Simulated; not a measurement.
Total energies of Ga(NMe3)F3 (C₃H₉F₃GaN) from the program at PBE-D4/def2-TZVP, gas phase (1 Eh = 27.2114 eV = 2625.5 kJ/mol). The reference geometry is relaxed at PBE-D4/def2-SVP.

```xyz
17

Ga    0.3857   -1.6148   -0.8901
N    -0.0376    0.1578    0.0869
C    -0.1850   -0.1598    1.5266
C     1.1003    1.0749   -0.1567
C    -1.2972    0.6848   -0.4880
H    -0.4136    0.7567    2.1127
H     0.7563   -0.6150    1.8877
H    -1.0005   -0.8977    1.6454
H     2.0239    0.6046    0.2298
H     1.2103    1.2215   -1.2476
H     0.9341    2.0534    0.3438
H    -1.1540    0.8398   -1.5740
H    -2.0954   -0.0671   -0.3425
H    -1.5838    1.6427   -0.0022
F    -1.0668   -2.5612   -0.4907
F     1.8957   -2.0837   -0.0747
F     0.5277   -1.0368   -2.5665
```

```json
{"state": "charge 0 singlet", "geometry": "reference", "energy (Eh)": "-2398.43751"}
{"state": "charge 1 doublet", "geometry": "reference", "energy (Eh)": "-2398.05005"}
{"state": "charge 1 doublet", "geometry": "relaxed at PBE-D4/def2-SVP", "energy (Eh)": "-2398.09264"}
{"state": "free Ga atom (doublet)", "geometry": "–", "energy (Eh)": "-1924.51515"}
{"state": "free N atom (quartet)", "geometry": "–", "energy (Eh)": "-54.53214"}
{"state": "free C atom (triplet)", "geometry": "–", "energy (Eh)": "-37.79597"}
{"state": "free H atom (doublet)", "geometry": "–", "energy (Eh)": "-0.49962"}
{"state": "free F atom (doublet)", "geometry": "–", "energy (Eh)": "-99.66912"}
```

Problem. Work out the vertical ionisation energy to the doublet.

Solution. E(charge 1 doublet) − E(charge 0 singlet) = -2398.05005 − (-2398.43751) = 0.38746 Eh = 10.54 eV. For comparison, −ε of the highest occupied level is 7.69 eV at this level, 2.85 eV less.

Problem. How much does the charge 1 doublet relax, and what is the adiabatic ionisation energy?

Solution. Relaxation: -2398.05005 − (-2398.09264) = 0.04259 Eh = 1.16 eV. Adiabatic ionisation energy: 0.34487 Eh = 9.38 eV, without zero-point energy. Bonds change on the way (1 lost, 0 formed), so the relaxed form is another species. 

Problem. What is the binding energy per atom against free atoms?

Solution. Atoms: 1 × (-1924.51515) + 1 × (-54.53214) + 3 × (-37.79597) + 9 × (-0.49962) + 3 × (-99.66912) = -2395.93914 Eh. Binding: -2395.93914 − (-2398.43751) = 2.49837 Eh = 67.98 eV, or 4.00 eV for each of 17 atoms (no zero-point energy, no counterpoise term).

Timing: 3 timed runs behind this (PBE-D4/def2-TZVP single point; inputs of 17 atoms) took 20 to 30 s of wall time each, on 4 threads of AMD EPYC. Launch command: `dft run in.yaml --threads 4 --pin off --events-out ev --progress --plain --max-ram 4787MiB`. The hosts were shared, so the times are rough. The program was a development build.
